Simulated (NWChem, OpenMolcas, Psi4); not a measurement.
How methods differ on CH2NOSn (SMILES O=C=[N][SnH2])

The species is CH2NOSn (6 atoms), meant as a doublet with charge 0. SMILES: `O=C=[N][SnH2]`. Geometry: relaxed at PBE0-D4/def2-TZVP.

```xyz
6

O     1.5703   -2.1298    1.2274
C     1.0694   -1.2013    0.7247
N     0.6086   -0.2173    0.2157
Sn   -1.0685    0.5264   -0.6496
H    -0.4746    1.2991   -2.0671
H    -1.6631    1.6590    0.5026
```

Each level gives the vertical energy of the quartet above the doublet (eV). The values are calculated.

```
                                                             level                    kind     program  value (eV)  less CCSD(T)/def2-SVP  CPU time (all runs)
                                     UHF/def2-SVP (core potential)            Hartree–Fock      NWChem        6.10                  -0.26                    –
                                U-revPBE/def2-SVP (core potential)                     GGA  OpenMolcas        5.69                  -0.67                    –
                                  UM06-L/def2-SVP (core potential)                meta-GGA  OpenMolcas        6.20                  -0.16                    –
                                  UB3LYP/def2-SVP (core potential)           global hybrid      NWChem        6.03                  -0.33                    –
                                 UM06-2X/def2-SVP (core potential)         hybrid meta-GGA      NWChem        6.50                  +0.14                    –
                               U-wB97M-V/def2-SVP (core potential)  range-separated hybrid        Psi4        6.43                  +0.07              3.7 min
UB2PLYP/def2-SVP (core potential, density fitting for correlation)           double hybrid        Psi4        6.36                   0.00                 33 s
                                    UMP2/def2-SVP (core potential)     perturbation theory      NWChem        7.02                  +0.66                    –
                               ROCCSD(T)/def2-SVP (core potential)   coupled cluster or CI  OpenMolcas        6.36                   0.00                    –
```

Differences are taken from ROCCSD(T)/def2-SVP (core potential) for orientation; it has basis-set and higher-order errors of its own. Spin-orbit coupling, which can split open shells on such heavy atoms by tenths of an eV, is left out. The values span 5.69 to 7.02 eV. Spin contamination of the reference (⟨S²⟩ at least 0.1 too high) touches UHF/def2-SVP, UMP2/def2-SVP. In the correlated wave-function rows the outer d shell of Sn is correlated, in sets not made for it. The upper state's dipole differs much between rows, so they may not all be the same state. CPU times are rough (shared hosts, several kinds of processor).

Wall time of the runs with 6 atoms in the input: Psi4 (4 runs), 13 s to 2.4 min each. They ran on one thread of various AMD EPYC and Intel Xeon processors. Each time covers all that its run computed. The machines were shared with other jobs.
